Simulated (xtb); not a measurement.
Input for xtb:
```
$ xtb mol.xyz --gfn 0 --chrg -1 --uhf 1 --alpb dmf --json

# file mol.xyz
7

Si    -1.11909809    -0.11289752     0.02233081
P      1.15602004     0.15282726    -0.13415520
H     -2.29260709    -0.93582205    -0.46776480
H     -1.55723131     1.25493495    -0.30971743
H     -1.35069510    -0.26986853     1.48176156
H      1.36139732    -1.18560754     0.15803934
H      2.16620900     0.42451950     0.83737793
```

Task: What does this run give for the total energy, partial charges in atom order?

Result: 
| Property | Result |
|---|---|
| total energy | -8.482734 Ha |
| partial charges in atom order | Si1 0.45, P2 -0.02, H3 -0.33, H4 -0.34, H5 -0.32, H6 -0.22, H7 -0.21 |
